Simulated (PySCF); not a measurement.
# Where the electron goes

C5H11BO2.
Geometry (PBE0-D3(BJ)/def2-SVP, Å), atoms numbered from 1 in this order:
```
atom  x, y, z in Å
C1    -2.834    0.493   -0.834
C2    -1.941   -0.314   -0.253
C3    -1.029    0.045    0.878
B4     0.476    0.033    0.376
O5     1.077    1.058   -0.289
C6     0.421    2.252   -0.619
O7     1.204   -1.093    0.590
C8     2.522   -1.213    0.115
H9    -3.446    0.154   -1.675
H10   -2.994    1.518   -0.482
H11   -1.831   -1.334   -0.643
H12   -1.309    1.026    1.297
H13   -1.113   -0.706    1.681
H14    0.009    2.759    0.270
H15   -0.405    2.076   -1.328
H16    1.151    2.928   -1.089
H17    3.120   -0.315    0.336
H18    2.539   -1.370   -0.976
H19    2.985   -2.084    0.601
```

Level of theory: PySCF, TDDFT wB97X-D/def2-SVPD, vertical, gas phase, core orbitals frozen in the response.

Frontier orbitals with the atoms that hold most of them (Löwdin shares over 4%, at most four atoms; ? is withheld):

```csv
orbital,ε (eV),atoms
HOMO-3,-11.19,"O5 22%, O7 13%, C8 9%, C6 9%"
HOMO-2,-10.90,"O7 22%, O5 21%, C8 10%, C3 7%"
HOMO-1,-10.18,?
HOMO,-8.97,"C1 35%, C2 29%, C3 12%, B4 6%"
LUMO,1.89,?
LUMO+1,1.99,"B4 29%, C2 13%, C1 10%, C6 8%"
LUMO+2,2.58,"C6 14%, C1 13%, H10 11%, H14 8%"
```

Q: Give the leading atoms of the LUMO.

A: B4 (bonded to C and 2 O) 25%; C1 (bonded to C and 2 H) 19%; C2 (bonded to 2 C and H) 16%; C3 (bonded to B, C and 2 H) 6%. By element: carbon 42% or more, boron 25%.

Q: Give the leading atoms of the HOMO-1.

A: O7 (bonded to B and C) 37%; O5 (bonded to B and C) 27%; C8 (bonded to O and 3 H) 9%; C6 (bonded to O and 3 H) 7%. By element: oxygen 64%, carbon 16% or more.

Q: The HOMO–LUMO gap is 10.85 eV. Where does the response calculation put the lowest singlet, and from which orbitals?

A: S1 is at 6.79 eV (f = 0.276), 4.07 eV below the gap, made of HOMO→LUMO (68%), HOMO→LUMO+1 (22%). Without the coupling terms of the response equations the lowest excitation would equal the gap.

Next come S2 at 7.20 eV (f 0.049), HOMO→LUMO+1 (49%), HOMO→LUMO+2 (17%), HOMO→LUMO+3 (12%); S3 at 7.67 eV (f 0.024), HOMO→LUMO+2 (40%), HOMO→LUMO (16%), HOMO→LUMO+3 (10%); S4 at 7.80 eV (f 0.017), HOMO→LUMO+3 (52%), HOMO→LUMO+2 (14%), HOMO→LUMO+5 (10%); S5 at 8.01 eV (f 0.0010), HOMO-1→LUMO (54%), HOMO-1→LUMO+1 (33%).

Löwdin shares depend on the basis, the more so with diffuse functions.

One conformer stands for the species.

Run time: the TDDFT wB97X-D/def2-SVPD run behind this (19 atoms in its input) needed 3.2 min of wall time on one thread (processor not recorded).
